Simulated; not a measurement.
Reactions of `C=C[C](=C)[AlH2]`.

Computed with an electronic-structure code on PBE0-D4/def2-TZVP structures; ΔE is electronic, products minus reactants. CCSD(T)/CBS adds triple-zeta CCSD(T) − MP2 to the extrapolated MP2 energy (def2 sets, frozen cores). This one scheme is used for every species. Functionals use def2-TZVPP. Each species was taken in one conformer, which may not be the lowest. Close contacts that the SMILES don't draw, and that count in the energies: S···Al 2.50 Å in `[AlH2][O]CS[SiH3]`.

| reaction | ωB97X-V (eV) |
| --- | --- |
| `C=C[C](=C)[AlH2]` + NH₃ → `C=CC(=C)N` + `[AlH3]` | 0.43 |
| `C=C[C](=C)[AlH2]` + `OP[SiH3]` → `O[P]([AlH2])[SiH3]` + `C=CC=C` | -0.41 |
| `C=C[C](=C)[AlH2]` + `CC(O)O` → `CC(O)[O][AlH2]` + `C=CC=C` | -1.37 |
| `C=C[C](=C)[AlH2]` + `OCS[SiH3]` → `[AlH2][O]CS[SiH3]` + `C=CC=C` | -1.63 |

Give the CCSD(T)/CBS values in the same order. (An estimate is asked.)

The program gave: 0.55, -0.43, -1.36, -1.63 eV.

Largest T1 diagnostic: 0.014, for `O[P]([AlH2])[SiH3]`.

Wall-clock times of runs on species here: PBE0-D4/def2-TZVP vibrational analysis (9 runs), 6 s to 3.7 min each. They ran on 2 to 4 threads of various AMD EPYC, Arm Neoverse and Intel Xeon processors (where recorded). Some shared hosts; development build.
